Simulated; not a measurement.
`C[S][Zn][Cl]` → `[CH2]` (triplet) + `[SH][Zn][Cl]` at 400 K and 1 bar (formal loss of a carbene).

Computed with an electronic-structure code on PBE0-D4/def2-TZVP structures; ΔE is electronic, products minus reactants. CCSD(T)/CBS is the MP2 limit (def2-TZVPP, def2-QZVPP) plus CCSD(T) − MP2 in def2-TZVPP, frozen cores. This one scheme is used for every species. Triplets are unrestricted, without spin–orbit coupling. Scalar relativity is left out up to krypton. One conformer a species, not always the lowest.

```json
{"species": "`C[S][Zn][Cl]`", "CCSD(T)/CBS energy (Eh)": "-2675.87800", "H − E (kJ/mol)": "134.3", "S (J/(mol·K))": "376.1"}
{"species": "`[CH2]` (triplet)", "CCSD(T)/CBS energy (Eh)": "-39.09499", "H − E (kJ/mol)": "59.0", "S (J/(mol·K))": "205.7"}
{"species": "`[SH][Zn][Cl]`", "CCSD(T)/CBS energy (Eh)": "-2636.62673", "H − E (kJ/mol)": "48.8", "S (J/(mol·K))": "326.2"}
```

H − E and S are ideal-gas, rigid-rotor, harmonic terms from PBE0-D4/def2-TZVP, for one conformer and one mirror image of each species, with the whole ground term of open shells counted as degenerate. 1 Eh = 2625.50 kJ/mol, R = 8.31446 J/(mol·K).

By hand: ΔE, ΔH, ΔS and ΔG.

ΔE = (-39.09499) + (-2636.62673) − (-2675.87800) = 0.15628 Eh = 410.3 kJ/mol. Δ(H − E) = 59.0 + 48.8 − 134.3 = -26.5, so ΔH = 383.8 kJ/mol. ΔS = 205.7 + 326.2 − 376.1 = 155.8 J/(mol·K). ΔG = 383.8 − 400 × (155.8)/1000 = 321.5 kJ/mol.

By hand: the equilibrium constant, and the temperature at which ΔG would vanish if ΔH and ΔS stayed fixed.

log₁₀ K = −ΔG/(RT ln 10) = -42.0. ΔG = 0 at ΔH/ΔS = 2463 K.

The number of gas molecules changes by +1, which sets the sign of ΔS. A doubt of 5 kJ/mol in ΔE shifts log₁₀ K by 0.7 here. Other conformers and mirror images would add mixing entropy, several J/(mol·K) or more a flexible species. A triplet takes part, so the spin changes. These are equilibria of isolated gas molecules and say nothing of rates. Largest T1 diagnostic: 0.014 (customary marks: 0.02 for closed shells, 0.045 for open ones).

Wall-clock times of runs on species here (3 to 7 atoms): CCSD(T)/def2-TZVPP single point, 1 s on 2 threads; PBE0-D4/def2-TZVPP single point (3 runs), 0.5 to 2 s each on 2 to 4 threads; CCSD(T)/def2-QZVPP single point, 5.5 s on 2 threads; PBE0-D4/def2-TZVP relaxation (3 runs), 2.4 to 20 s each on 2 to 4 threads; PBE0-D4/def2-TZVP vibrational analysis (3 runs), 1.9 to 54 s each on 2 to 4 threads. They ran on various AMD EPYC, Arm Neoverse and Intel Xeon processors. The hosts were shared, so the times are rough. The program was a development build.
